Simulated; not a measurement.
Values are calculated unless marked as measured or tabulated.
The thorium ion Th69+, 21 electrons, occupied as [Ar] 3d3. Code: a radial shooting solver on a logarithmic mesh with Libxc functionals. Model: scalar-relativistic Kohn-Sham, LDA (Slater exchange, VWN5 correlation), spin-polarised, spherical densities, finite nucleus; open shells are filled with parallel spins first (spin-orbit coupling, left out, can overturn this in heavy ions); Fermi nuclear charge, rms radius 5.7848 fm.

Radial electron density D(r) = 4 pi r^2 rho(r):

| r (bohr) | D(r) (e/bohr) | spin D(r) |
|---|---|---|
| 0.0008839 | 16.52 | -0.000546 |
| 0.0009966 | 19.42 | -0.000640 |
| 0.001124 | 22.76 | -0.000746 |
| 0.001257 | 26.32 | -0.000860 |
| 0.001417 | 30.65 | -0.000996 |
| 0.001585 | 35.20 | -0.00114 |
| 0.001787 | 40.67 | -0.00131 |
| 0.001999 | 46.34 | -0.00148 |
| 0.002254 | 53.02 | -0.00168 |
| 0.002541 | 60.29 | -0.00189 |
| 0.002842 | 67.57 | -0.00209 |
| 0.003205 | 75.79 | -0.00231 |
| 0.003585 | 83.73 | -0.00252 |
| 0.004042 | 92.32 | -0.00272 |
| 0.004557 | 100.7 | -0.00289 |
| 0.005097 | 108.2 | -0.00300 |
| 0.005747 | 115.3 | -0.00303 |
| 0.006428 | 120.9 | -0.00292 |
| 0.007247 | 125.3 | -0.00256 |
| 0.008171 | 127.9 | -0.00177 |
| 0.00914 | 128.5 | -0.000355 |
| 0.01031 | 127.2 | 0.00244 |
| 0.01153 | 124.5 | 0.00714 |
| 0.013 | 120.5 | 0.0162 |
| 0.01454 | 116.6 | 0.0311 |
| 0.01639 | 113.3 | 0.0591 |
| 0.01848 | 112.2 | 0.108 |
| 0.02067 | 114.2 | 0.187 |
| 0.0233 | 120.0 | 0.326 |
| 0.02607 | 128.7 | 0.539 |
| 0.02939 | 140.4 | 0.902 |
| 0.03314 | 152.2 | 1.47 |
| 0.03706 | 160.6 | 2.27 |
| 0.04179 | 163.9 | 3.51 |
| 0.04674 | 159.8 | 5.11 |
| 0.0527 | 147.3 | 7.40 |
| 0.05895 | 130.2 | 10.1 |
| 0.06646 | 110.0 | 13.5 |
| 0.07494 | 93.32 | 17.1 |
| 0.08382 | 84.65 | 20.4 |
| 0.0945 | 83.88 | 23.3 |
| 0.1057 | 88.68 | 24.7 |
| 0.1192 | 94.23 | 24.5 |
| 0.1344 | 94.10 | 22.3 |
| 0.1503 | 85.74 | 18.8 |
| 0.1695 | 68.74 | 14.1 |
| 0.1895 | 49.24 | 9.66 |
| 0.2137 | 29.63 | 5.66 |
| 0.241 | 15.03 | 2.86 |
| 0.2695 | 6.737 | 1.30 |
| 0.3039 | 2.334 | 0.463 |
| 0.3399 | 0.7063 | 0.146 |
| 0.3832 | 0.1535 | 0.0337 |
| 0.4286 | 0.02866 | 0.00674 |
| 0.4833 | 0.003504 | 0.000898 |
| 0.5449 | 0.0003019 | 0.0000853 |

D(r) has 3 maxima, at r = 0.00899, 0.0415, 0.127 bohr, and minima at 0.0182, 0.0901 bohr, inside which lie 1.87, 10.83 electrons.

Cost: the run behind this took 0.14 s on one thread (processor not recorded).
